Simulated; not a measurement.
Question: Spin polarisation of the 6d4 shell in Bh3+. Start: [Rn] 5f14 6d(up 2, down 2); electrons of 6d are moved from spin down to spin up, other shells keep equal spins. All-electron calculation, scalar-relativistic Kohn-Sham, r2SCAN, spin-polarised, spherical densities, finite nucleus; meta-GGA in the generalised Kohn-Sham scheme; Fermi nuclear charge, rms radius of each element as measured or else 0.836 A^(1/3) + 0.57 fm. Program: a radial shooting solver on a logarithmic mesh with Libxc functionals. Estimate the energy gained and the exchange splitting at a moment of 4 Bohr magnetons.

Answer: At moment 4 the spin-polarisation energy is -3.893 eV and the 6d exchange splitting 4.165 eV, that is 1.041 eV per Bohr magneton; E = -I m^2/4 would give I = 0.973 eV.

Two timed runs behind this took 0.4 s of wall time each, on one thread (processor not recorded).
